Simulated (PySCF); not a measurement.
C₇H₈N (doublet state).
Structure used (GFN2-xTB), in Å, numbered top down from 1:
```xyz
16
C7H8N angstrom
N     -1.830   -2.836    0.132
C     -1.273   -1.847    0.272
C     -0.564   -0.599    0.423
C     -1.248    0.491   -0.415
C     -0.355    1.727   -0.482
C      0.897    1.656   -0.146
C      1.691    0.515    0.310
C      0.903   -0.778    0.004
H     -0.599   -0.313    1.482
H     -1.424    0.130   -1.433
H     -2.212    0.758    0.021
H     -0.832    2.629   -0.831
H      2.656    0.480   -0.202
H      1.885    0.599    1.384
H      0.946   -0.984   -1.067
H      1.351   -1.621    0.536
```

The hyperfine couplings belong to this conformer and change with its torsions.

As a line formula: `N#C[C@@H]1CC=[C]CC1` [radical].

Computed, not measured: PySCF 2.14.0, UKS B3LYP, pcH-1 on C H N, non-relativistic, mean-field spin-orbit, GIAO. Geometry: GFN2-xTB, one conformer, isolated molecule. A GFN2-xTB geometry isn't a minimum of the functional, and hyperfine couplings can be far from their values at a DFT geometry. Stability of the SCF solution: not tested.

(1) Break the g tensor into its mass correction, gauge correction and orbital-Zeeman/spin–orbit terms.

(2) What effective moment and Curie constant follow for a powder?

(3) At 34.172 GHz, how far is the centre of the isotropic spectrum from where a free electron (g = 2.002319) resonates?

(4) How much does each term add to the isotropic shift?

(5) In a frozen sample, at which fields do the three g values resonate at 9.5, 34, 94 and 263 GHz (hyperfine left aside), and which band first spreads them over more than twice a line width of 0.3 mT?

Results:

(1) 
```
                    Δg (ppm)     1     2     3
relativistic mass correction  -162  -162  -162
            gauge correction    36     6   -19
   orbital Zeeman/spin–orbit  -612   -37   970
                       total  -738  -193   790
```

So g = 2.00158, 2.00213, 2.00311 and g_iso = 2.00227; the tensor is rhombic: the two nearest values differ by 36 % of g3 − g1. Axes: g2 points within 2° of the C4–C5 bond.

(2) With the mean of g² = 4.0091 and S(S+1) = 0.75: μ_eff = √(⟨g²⟩S(S+1)) = 1.734 μB and χT = 0.12505·⟨g²⟩·S(S+1) = 0.376 cm³ K/mol (cgs; spin-Hamiltonian part alone).

(3) B = hν/(g μB) with μB/h = 13.99624 MHz/mT gives 1219.34 mT for the free electron and 1219.37 mT at g_iso, 0.03 mT higher.

(4) The mass correction -162, the orbital-Zeeman/spin–orbit term 107 and the gauge correction 8 ppm, for a total of -47 ppm. The mass correction is the largest in size. The mass correction is the same along every axis, so the anisotropy comes from the other two: their spans along these axes are 55 (gauge) and 1582 ppm (orbital Zeeman/spin–orbit).

(5) 
```csv
band,GHz,B(g3) mT,B(g2) mT,B(g1) mT,spread mT
X,9.5,338.85,339.02,339.11,0.26
Q,34.0,1212.73,1213.32,1213.65,0.93
W,94.0,3352.83,3354.48,3355.39,2.56
J,263.0,9380.80,9385.40,9387.95,7.16
```

The spread grows in proportion to the frequency. Q band is the first where it exceeds 0.6 mT.

Largest spin populations (Mulliken): C6 (+0.99), C5 (-0.14) and C4 (+0.08). C6 is the only atom above +0.15. The positive populations add up to 1.19 and the negative ones to -0.19, together 2S = 1.

The HOMO–LUMO gaps are 6.45 eV among the α and 4.87 eV among the β orbitals.

On one thread of an Arm Neoverse V1, shared host, this took 70 s of wall time (grids of density and orbitals included) and 0.97 GiB of memory at its peak.
